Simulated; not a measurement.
A set of 12 reactions (isomerisation), with CCSD(T)/CBS values in kJ/mol:

```csv
reaction,ΔE
`OC1CCC1` → `C=CCCO`,-4.1
`[SiH3][CH2][SnH2][Cl]` → `[CH3][SnH]([SiH3])[Cl]`,-28.8
`S=C[CH2][GeH3]` → `C[CH]1[S][GeH2]1`,-55.0
`CC1(C)COC1` → `C=COC(C)C`,-26.0
`C[SiH2][SiH2]Br` → `[SiH3]C[SiH2]Br`,-8.7
`[AlH2][SiH]1CSC1` → `C[SiH]1[CH2][Al]1[SH]`,-70.8
`OB1CC1` → `B1CCO1`,-10.9
`O[SiH](O)[SiH2][SiH3]` → `O[SiH2][SiH2]O[SiH3]`,-61.2
`F[CH]1[CH2][Al]1[SiH3]` → `[CH3][Al]1[CH2][SiH]1F`,-293.7
`[F][GeH2]/[N]=C/[SiH3]` → `F[SiH]1C[NH][GeH2]1`,-111.8
`CC1(C)C(=O)C(C)(C)C1=O` → `CC1(C)CCC(=O)CC1=O`,-79.0
`B1C[SiH2]C1` → `CC1B[SiH2]1`,156.7
```

Isolated molecules relaxed with PBE0-D4/def2-TZVP; ΔE leaves out vibrations. CCSD(T)/CBS adds triple-zeta CCSD(T) − MP2 to the extrapolated MP2 energy (def2 sets, frozen cores). Functionals use def2-TZVPP. B3LYP here is the variant with VWN-RPA as its local correlation; programs differ in this. def2 core potentials past Kr. For Br, Ge, Sn outer-core shells are correlated without core-valence functions, which leaves a few kJ/mol of doubt a bond. Scalar relativity is left out up to krypton. Each species was taken in one conformer, which may not be the lowest. Close contacts that the SMILES don't draw, and that count in the energies: S···Al 2.51 Å in `[AlH2][SiH]1CSC1`.

Question: Give the mean, mean absolute and largest difference (level minus CCSD(T)/CBS, kJ/mol) for: PBE0-D4, B3LYP-D4, ωB97M-V, B2PLYP, PBE, r2SCAN, HF/def2-TZVPP, SCS-MP2/def2-TZVPP, CCSD(T)/def2-TZVPP, HF/def2-QZVPP, MP2/def2-QZVPP, HF/CBS(def2), MP2/CBS(def2), CCSD/CBS(def2). (Best estimate.)

Answer: The calculation gave: 
```tsv
level	mean	mean absolute	largest
PBE0-D4	4.1	8.7	17.9
B3LYP-D4	1.4	8.8	15.5
ωB97M-V	2.1	2.8	6.3
B2PLYP	0.3	6.6	15.1
PBE	4.5	10.7	26.5
r2SCAN	0.7	4.9	-12.7
HF/def2-TZVPP	1.6	14.4	41.3
SCS-MP2/def2-TZVPP	1.8	5.8	15.6
CCSD(T)/def2-TZVPP	2.3	3.9	10.7
HF/def2-QZVPP	1.3	14.9	42.0
MP2/def2-QZVPP	-0.8	6.2	-14.4
HF/CBS(def2)	1.3	14.9	42.1
MP2/CBS(def2)	-1.7	6.9	-16.4
CCSD/CBS(def2)	-0.2	1.8	-4.6
```

The largest T1 diagnostic in the set is 0.015, for `S=C[CH2][GeH3]` (customary mark 0.02).

CCSD(T)/CBS is a level of theory with its own doubt, and the functionals carry their triple-zeta basis error, so these figures describe this set and don't rank the functionals.

Wall times of runs on species here (9 to 22 atoms): PBE0-D4/def2-TZVPP single point (24 runs), 0.95 to 8.5 s each on 2 to 5 threads, plus one NVIDIA H100 GPU for 4 of the runs; B97M-V/def2-TZVPP single point (14 runs), 2.7 to 18 s each on 2 to 5 threads, plus one NVIDIA H100 GPU for 4 of the runs; PBE0-D4/def2-TZVP relaxation (24 runs), 7 s to 3.7 min each on 2 to 5 threads, plus one NVIDIA H100 GPU for 4 of the runs; CCSD(T)/def2-TZVPP single point (24 runs), 8 s to 9.8 min each on 2 to 5 threads, plus one NVIDIA H100 GPU for 4 of the runs. They ran on various AMD EPYC and Arm Neoverse processors (where recorded). Some hosts and some GPUs were shared with other jobs. The program was a development build.
